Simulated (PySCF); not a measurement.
One ligand changed at a time: L-Ag-X. Gas-phase values, no solvent. One relaxed conformer stands for each flexible species; it need not be the lowest. Multiplicities are imposed; where one is given, others were not computed.

Computed with B3LYP-D3(BJ)/def2-TZVP // r2SCAN-D4/def2-SVP in PySCF. All candidates: neutral, multiplicity 1. B3LYP has the VWN-RPA correlation part, as in Gaussian. 

```
Item              Value
-------------  --------
HOMO           -6.77 eV
HOMO–LUMO gap   5.39 eV
LUMO           -1.38 eV
```

Q: Name which member has these values.
(A) [Ag(NH3)(F)]
(B) [Ag(NH3)(H)]
(C) [Ag(CNH)(H)]
(D) [Ag(C2H4)(CH3)]

A: A, [Ag(NH3)(F)]. The others give [Ag(NH3)(H)]: -5.77 eV, 4.90 eV, -0.87 eV; [Ag(C2H4)(CH3)]: -5.73 eV, 4.05 eV, -1.68 eV; [Ag(CNH)(H)]: -6.05 eV, 4.45 eV, -1.60 eV
